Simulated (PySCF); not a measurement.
H4O3SeSi. Atoms are numbered in the order given.

```xyz
9

O     -1.0511     1.5892    -1.0251
Si    -0.7898     0.1669    -0.2318
O     -1.5984     0.2405     1.2001
O     -1.2982    -1.0016    -1.2881
Se     1.3334    -0.2621     0.4388
H     -1.0704     1.5310    -1.9851
H     -2.3467     0.8468     1.2071
H     -1.0619    -1.9043    -1.0530
H      1.7815    -0.5253    -0.9382
```
Charge 0, spin multiplicity 1.

Geometry: PBE0-D3(BJ)/def2-SVP. The values are those of a single conformer.

Method: PBE/def2-TZVP in PySCF.

ESP charges are fitted to the potential on shells at 1.4 to 2.0 van der Waals radii. Atomic charges (e):

```tsv
atom	meta-Löwdin	Löwdin	IAO	ESP fit	Mulliken
O1	-0.73	-0.08	-0.78	-0.63	-0.47
Si2	…	-0.46	1.41	0.62	0.57
O3	-0.73	-0.08	-0.78	-0.55	-0.46
O4	-0.74	-0.09	-0.79	-0.59	-0.46
Se5	-0.25	0.12	-0.26	-0.21	-0.25
H6	…	0.18	0.38	0.44	0.32
H7	…	0.18	0.38	0.43	0.32
H8	…	0.18	0.38	0.38	0.32
H9	…	0.05	0.06	0.11	0.12
```

### Question
What belongs in the gaps? (The exact figures need the calculation; the answer reports its results.)

### Answer

- Si2, meta-Löwdin: 1.31
- H6, meta-Löwdin: 0.36
- H7, meta-Löwdin: 0.36
- H8, meta-Löwdin: 0.36
- H9, meta-Löwdin: 0.08

Computed Mayer and Wiberg (Löwdin basis) orders of the bonds:
| bond | Mayer | Wiberg |
|---|---|---|
| O1–Si2 | 1.25 | 1.68 |
| Si2–O3 | 1.27 | 1.69 |
| Si2–O4 | 1.23 | 1.67 |
| Si2–Se5 | 1.12 | 1.55 |
| O1–H6 | 0.87 | 1.01 |
| O3–H7 | 0.87 | 1.01 |
| O4–H8 | 0.87 | 1.01 |
| Se5–H9 | 0.95 | 1.01 |
